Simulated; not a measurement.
Reaction (ligand exchange at the Si–C bond): `C=C[SiH2][AlH2]` + HCl → `[AlH2][SiH2]Cl` + `C=C`

Isolated molecules relaxed with PBE0-D4/def2-TZVP; ΔE leaves out vibrations. CCSD(T)/CBS adds triple-zeta CCSD(T) − MP2 to the extrapolated MP2 energy (def2 sets, frozen cores). This one scheme is used for every species. One conformer a species, not always the lowest.

`C=C[SiH2][AlH2]`:

```xyz
11

C     0.340   -0.316   -2.156
C    -0.201   -0.694   -1.000
Si    0.577   -0.374    0.666
Al   -0.809    1.135    2.029
H     1.305    0.180   -2.200
H    -0.153   -0.491   -3.109
H    -1.173   -1.186   -1.028
H     1.950    0.165    0.440
H     0.724   -1.670    1.401
H    -2.395    1.034    1.953
H    -0.167    2.216    3.003
```

HCl:

```xyz
2

Cl   -0.554   -0.308    0.084
H     0.554    0.308   -0.084
```

`[AlH2][SiH2]Cl`:

```xyz
7

Al   -1.078   -0.162    0.938
Si    0.901   -0.021   -0.511
Cl    0.183    1.137   -2.093
H    -1.337    0.963    2.025
H    -2.140   -1.318    0.705
H     1.388   -1.296   -1.103
H     2.083    0.696    0.039
```

`C=C`:

Cartesian coordinates in Å:
```
C -0.336 0.462 0.333
C 0.336 -0.462 -0.333
H 0.061 1.461 0.480
H -1.312 0.259 0.761
H -0.061 -1.461 -0.480
H 1.312 -0.259 -0.761
```

```tsv
species	CCSD(T)/CBS(def2) energy (Eh)
`C=C[SiH2][AlH2]`	-611.35956
HCl	-460.38127
`[AlH2][SiH2]Cl`	-993.29495
`C=C`	-78.48111
```

(1) Work out ΔE.

(2) What do rigid-rotor, harmonic-oscillator terms from PBE0-D4/def2-TZVP frequencies (298.15 K, 1 bar) make of the CCSD(T)/CBS value? (Estimate.)

Largest T1 diagnostic among the species: 0.012.

Results:

(1) ΔE = (-993.29495) + (-78.48111) − (-611.35956) − (-460.38127) = -0.03523 Eh = -92.5 kJ/mol.

(2) Computed: ΔZPE = +9.6 kJ/mol, ΔH = -84.9 kJ/mol, ΔS = 7 J/(mol·K), ΔG = -87.1 kJ/mol. Modes under 50 cm⁻¹ make the entropy rough.

In def2-TZVPP, CCSD(T) changes the Hartree–Fock value by +19.6 kJ/mol (the triples alone add +2.5 kJ/mol) and MP2 changes it by +16.7 kJ/mol. At CCSD(T), def2-SVP lies +9.5 kJ/mol from the extrapolated value and def2-TZVPP +4.6 kJ/mol. Leaving LDA and LC-ωPBE aside and taking each functional with its dispersion term where it has one, the values, not all of them listed here, spread over 13.1 kJ/mol, from BHLYP-D4 to revPBE-D4. LDA lies +7.8 kJ/mol from PBE without D4.

Wall times of runs on species here (2 to 11 atoms): CCSD(T)/def2-SVP single point (4 runs), 0.1 to 3.8 s each; PBE-D4/def2-TZVPP single point (4 runs), 0.25 to 4 s each; PBE0-D4/def2-TZVPP single point (4 runs), 0.2 to 4.3 s each; LC-wPBE/def2-TZVPP single point (3 runs), 0.65 to 4 s each; CCSD(T)/def2-TZVPP single point (4 runs), 0.25 s to 7.4 min each; PBE0-D4/def2-TZVP vibrational analysis (4 runs), 1.5 s to 3.4 min each. They ran on 2 threads of AMD EPYC 7R13 or Arm Neoverse V1 (where recorded). Some hosts were shared with other jobs. The program was a development build.
